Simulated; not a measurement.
Species: the astatine ion At2+. Configuration: [Hg] 6p3 (the NIST ground configuration).

All-electron calculation, scalar-relativistic Kohn-Sham, r2SCAN, spin-polarised, spherical densities, finite nucleus; open shells are filled with parallel spins first (spin-orbit coupling, left out, can overturn this in heavy ions); meta-GGA in the generalised Kohn-Sham scheme; Fermi nuclear charge, rms radius 5.5391 fm. Program: a radial shooting solver on a logarithmic mesh with Libxc functionals.

Energy parts (eV):
total: -622097.64
kinetic: 710265.64
electron-nucleus: -1556822.92
Hartree: 235648.26
exchange-correlation: -11188.63

Orbitals (lengths in bohr, moments of r in powers of bohr; r(90%) holds 90 % of the orbital's charge):
\begin{tabular}{lrrrr}
orbital & occ. & eigenvalue (eV) & r(90%) & <r> \\ \hline
1s up & 1 & -95991.26 & 0.0281 & 0.01529 \\
1s down & 1 & -95991.15 & 0.0281 & 0.01529 \\
2s up & 1 & -17450.64 & 0.100 & 0.06430 \\
2s down & 1 & -17450.63 & 0.100 & 0.06430 \\
2p up & 3 & -14846.43 & 0.0961 & 0.05883 \\
2p down & 3 & -14846.37 & 0.0961 & 0.05883 \\
3s up & 1 & -4285.076 & 0.243 & 0.1658 \\
3s down & 1 & -4285.043 & 0.243 & 0.1658 \\
3p up & 3 & -3543.220 & 0.252 & 0.1684 \\
3p down & 3 & -3543.174 & 0.252 & 0.1684 \\
3d up & 5 & -2818.475 & 0.237 & 0.1529 \\
3d down & 5 & -2818.428 & 0.237 & 0.1529 \\
4s up & 1 & -1031.525 & 0.520 & 0.3632 \\
4s down & 1 & -1031.432 & 0.520 & 0.3632 \\
4p up & 3 & -787.5798 & 0.561 & 0.3880 \\
4p down & 3 & -787.4866 & 0.561 & 0.3880 \\
4d up & 5 & -514.2320 & 0.603 & 0.4062 \\
4d down & 5 & -514.1247 & 0.603 & 0.4062 \\
4f up & 7 & -215.7473 & 0.657 & 0.4179 \\
4f down & 7 & -215.6243 & 0.657 & 0.4178 \\
5s up & 1 & -208.9591 & 1.12 & 0.7907 \\
5s down & 1 & -208.6747 & 1.12 & 0.7914 \\
5p up & 3 & -138.6671 & 1.28 & 0.8959 \\
5p down & 3 & -138.4850 & 1.28 & 0.8960 \\
5d up & 5 & -59.7044 & 1.67 & 1.123 \\
5d down & 5 & -59.3075 & 1.64 & 1.111 \\
6s up & 1 & -38.9239 & 2.74 & 1.909 \\
6s down & 1 & -35.9171 & 2.67 & 1.864 \\
6p up & 3 & -24.5221 & 3.36 & 2.335 \\
6p down & 0 & -20.8072 & 3.33 & 2.308 \\
\end{tabular}

The highest occupied level is 6p up at -24.522 eV. The spin density at the nucleus is -41.19 e/bohr^3 (1s -2.55, 2s 1.16, 3s 1.61, 4s 1.49, 5s 6.74, 6s -49.63). The density falls to 0.001 e/bohr^3 at r = 4.00 bohr. Spin moment in Bohr magnetons: 3. For comparison, the ionisation energy in NIST's Atomic Spectra Database is 26.58 eV (semi-empirical). In exact Kohn-Sham theory the highest level is minus the ionisation energy, but local and semilocal functionals leave it too shallow, through self-interaction and a potential that decays too fast; potentials with the right tail come closer.

Time and hardware: the run behind this took 0.29 s of wall time on one thread (processor not recorded).
